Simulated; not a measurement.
Reaction (cleavage of the Si–Si bond): `NC#C[SiH2][SiH3]` + `CBN` → `CBN[SiH3]` + `NC#C[SiH3]`

Gas-phase electronic energies from the program, PBE0-D4/def2-TZVP geometries. CCSD(T)/CBS is the MP2 limit (def2-TZVPP, def2-QZVPP) plus CCSD(T) − MP2 in def2-TZVPP, frozen cores. DFT in def2-TZVPP. One conformer a species, not always the lowest.

`NC#C[SiH2][SiH3]`:

Cartesian coordinates in Å:
```
N -0.674 0.164 3.150
C -0.550 0.393 1.842
C -0.486 0.582 0.645
Si -0.342 0.790 -1.141
Si 0.864 -1.027 -1.992
H -0.882 0.962 3.729
H -0.007 -0.472 3.561
H 0.365 2.057 -1.475
H -1.685 0.843 -1.782
H 0.158 -2.303 -1.692
H 2.218 -1.081 -1.378
H 1.020 -0.908 -3.468
```

`CBN`:

```xyz
9

C    -0.345   -0.003    1.125
B     0.109    0.498   -0.290
N     0.392   -0.384   -1.329
H    -1.322    0.420    1.383
H     0.344    0.358    1.897
H    -0.413   -1.091    1.216
H     0.228    1.671   -0.524
H     0.684   -0.083   -2.242
H     0.323   -1.384   -1.236
```

`CBN[SiH3]`:

Z-matrix (Å, degrees):
```
C
B 1 1.567
H 1 1.096 2 109.8
H 1 1.094 2 115.7 3 -122.1
H 1 1.095 2 109.9 3 115.5
N 2 1.407 1 122.4 3 121.5
H 2 1.203 1 120.0 3 -58.4
Si 6 1.744 2 127.3 1 0.0
H 6 1.009 2 116.8 1 -179.9
H 8 1.486 6 111.6 2 -60.8
H 8 1.486 6 111.5 2 60.4
H 8 1.486 6 107.1 2 179.8
```

`NC#C[SiH3]`:

Cartesian coordinates in Å:
```
N -0.516 2.315 -0.561
C -0.230 1.048 -0.256
C 0.069 -0.102 -0.014
Si 0.509 -1.815 0.349
H -1.385 2.471 -1.049
H -0.331 3.000 0.156
H -0.628 -2.707 0.001
H 0.810 -1.962 1.797
H 1.701 -2.250 -0.424
```

```
           species  PBE-D4 energy (Eh)
`NC#C[SiH2][SiH3]`          -713.69943
             `CBN`          -121.24454
       `CBN[SiH3]`          -411.80556
      `NC#C[SiH3]`          -423.14354
```

Problem. Work out ΔE.

Solution. ΔE = (-411.80556) + (-423.14354) − (-713.69943) − (-121.24454) = -0.00513 Eh = -13.5 kJ/mol. CCSD(T)/CBS gives -35.6 kJ/mol.

Largest T1 diagnostic among the species: 0.013.

From BLYP to BHLYP (50 % exact exchange), in def2-TZVPP and without D4, ΔE moves by −13.8 kJ/mol. Leaving LDA and LC-ωPBE aside and taking each functional with its dispersion term where it has one, the values, not all of them listed here, spread over 26.1 kJ/mol, from BHLYP-D4 to PBE-D4. LDA lies −3.7 kJ/mol from PBE without D4. In def2-TZVPP, CCSD(T) changes the Hartree–Fock value by +14.7 kJ/mol (the triples alone add +2.0 kJ/mol) and MP2 changes it by +8.2 kJ/mol.

Wall-clock times of runs on species here (9 to 12 atoms): PBE-D4/def2-TZVPP single point (4 runs), 1.9 to 3.2 s each; LC-wPBE/def2-TZVPP single point (3 runs), 2.8 to 3.2 s each; BHLYP-D4/def2-TZVPP single point (4 runs), 2.1 to 3.6 s each; MP2/def2-QZVPP single point (4 runs), 12 to 26 s each; CCSD(T)/def2-TZVPP single point (4 runs), 25 s to 7.4 min each; PBE0-D4/def2-TZVP vibrational analysis (4 runs), 65 s to 2.7 min each. They ran on 2 to 4 threads of Arm Neoverse V1 or Arm Neoverse V2 (where recorded). Some hosts were shared, so the times are rough. The program was a development build.
